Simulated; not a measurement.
Input:

```yaml
crystal:
  periodic: [false, false, false]
  atoms:
    - { symbol: C, position_ang: [-1.265359, -0.969508, -0.973014] }
    - { symbol: C, position_ang: [0.012995, -0.708404, -0.163672] }
    - { symbol: C, position_ang: [0.626983, -1.865635, 0.487788] }
    - { symbol: O, position_ang: [1.859837, -1.449539, 1.032619] }
    - { symbol: C, position_ang: [0.694149, 0.652172, -0.37415] }
    - { symbol: Si, position_ang: [-0.19445, 2.096729, 0.439625] }
    - { symbol: H, position_ang: [-1.685757, -1.945756, -0.704064] }
    - { symbol: H, position_ang: [-1.021328, -0.97892, -2.044495] }
    - { symbol: H, position_ang: [-2.020237, -0.188724, -0.809318] }
    - { symbol: H, position_ang: [-0.387038, -1.232506, 1.055075] }
    - { symbol: H, position_ang: [2.145005, -2.264186, 1.572369] }
    - { symbol: H, position_ang: [1.71478, 0.573167, 0.020952] }
    - { symbol: H, position_ang: [0.770099, 0.835153, -1.454685] }
    - { symbol: H, position_ang: [-1.520785, 2.243752, -0.106393] }
    - { symbol: H, position_ang: [-0.296107, 1.866446, 1.85931] }
    - { symbol: H, position_ang: [0.544513, 3.313059, 0.206451] }
basis:
  gaussian: { orbitals: STO-3G }
hamiltonian:
  xc: r2scanh
  dispersion: d4
md:
  timestep: 0.5
  n_steps: 92
  ensemble: nve
  temperature: 300.0
  initial_velocities: maxwell_boltzmann
  seed: 6445
```

Run as:

```bash
$ dft run input.yaml --threads 1 --pin off --max-ram 2048MiB --backend cpu --events-out ev --progress --plain --runs-dir out
```

Hardware: 1 thread of Intel(R) Xeon(R) Platinum 8488C (Sapphire Rapids), on a shared host.

Question: Roughly how long does this run take, and how much memory?

Answer: 6.4 min, with a peak of 0.16 GiB, for 93 ionic steps.
